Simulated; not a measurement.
Values are calculated unless marked as measured or tabulated.
No V, configuration [Rn] 5f12.

Code: a radial shooting solver on a logarithmic mesh with Libxc functionals. Model: Dirac Kohn-Sham, BLYP, spin-unpolarised, spherical densities, finite nucleus; open shells fill j = l - 1/2 first; Fermi nuclear charge, rms radius 5.9 fm (estimated from 0.836 A^(1/3) + 0.57 fm).

Energy parts (hartree):
part                       energy
total                 -36757.8788
kinetic                48012.0011
electron-nucleus      -97520.9031
Hartree                13334.0384
exchange-correlation    -583.0152

Orbitals (lengths in bohr, moments of r in powers of bohr; <r^-3> diverges for s and p1/2; r(max) is where P^2 peaks; r(90%) holds 90 % of the orbital's charge):
orbital  occ.  eigenvalue (hartree)    r(max)  <r^-3>  r(90%)      <r^2>  small-component weight
1s1/2       2             -5495.060  0.006636       -  0.0218  0.0001930                1.63e-01
2s1/2       2             -1070.429   0.04114       -  0.0764   0.002789                3.92e-02
2p1/2       2             -1037.910   0.02831       -  0.0654   0.001866                3.96e-02
2p3/2       4             -799.5042   0.03864   51770  0.0810   0.003019                3.18e-02
3s1/2       2             -279.9990    0.1170       -   0.186    0.01816                1.37e-02
3p1/2       2             -264.6685    0.1074       -   0.178    0.01609                1.37e-02
3p3/2       4             -208.2769    0.1276   13450   0.207    0.02209                1.14e-02
3d3/2       4             -184.1663   0.09729    2419   0.184    0.01635                1.13e-02
3d5/2       6             -173.5058    0.1025    1739   0.191    0.01792                1.07e-02
4s1/2       2             -76.63523    0.2591       -   0.387    0.08252                5.16e-03
4p1/2       2             -69.41658    0.2540       -   0.387    0.08108                5.07e-03
4p3/2       4             -53.97128    0.2920    3757   0.441     0.1064                4.18e-03
4d3/2       4             -42.59790    0.2784   648.5   0.442     0.1031                3.96e-03
4d5/2       6             -39.88909    0.2888   451.7   0.457     0.1107                3.76e-03
4f5/2       6             -24.90101    0.2400   118.3   0.448    0.09899                3.42e-03
4f7/2       8             -24.13952    0.2444   109.0   0.455     0.1025                3.34e-03
5s1/2       2             -19.09135    0.5248       -   0.769     0.3335                1.82e-03
5p1/2       2             -16.05961    0.5341       -   0.796     0.3533                1.72e-03
5p3/2       4             -11.97877    0.6090   985.9   0.913     0.4639                1.38e-03
5d3/2       4              -7.54012    0.6414   147.4    1.01     0.5533                1.15e-03
5d5/2       6              -6.93812    0.6645   100.5    1.05     0.5976                1.08e-03
5f5/2       6              -2.00719    0.7693   15.49    1.51      1.111                6.34e-04
5f7/2       6              -1.91213    0.7851   13.88    1.56      1.176                6.04e-04
6s1/2       2              -4.02520     1.089       -    1.68      1.559                4.61e-04
6p1/2       2              -3.08037     1.169       -    1.86      1.882                3.80e-04
6p3/2       4              -2.38901     1.372   157.5    2.20      2.631                2.71e-04
6d3/2       0              -1.34447     1.746   14.03    3.00      4.697                1.46e-04
6d5/2       0              -1.28821     1.828   9.375    3.12      5.100                1.34e-04
7s1/2       0              -1.30247     2.490       -    3.73      7.869                9.79e-05

The highest occupied level is 5f7/2 at -52.032 eV. Summed over all electrons, <r^2> = 43.75 bohr^2, which gives a Langevin (diamagnetic) susceptibility term of -34.7 x 10^-6 cm^3/mol. For comparison, the ionisation energy in NIST's Atomic Spectra Database is 60 eV (theoretical). In exact Kohn-Sham theory the highest level is minus the ionisation energy, but local and semilocal functionals leave it too shallow, through self-interaction and a potential that decays too fast; potentials with the right tail come closer.

Beside tabulated values, note that spin-unpolarised runs miss the spin-polarisation part of the exchange energy of open shells.

Cost: the calculation behind this took 0.22 s on one thread (processor not recorded).
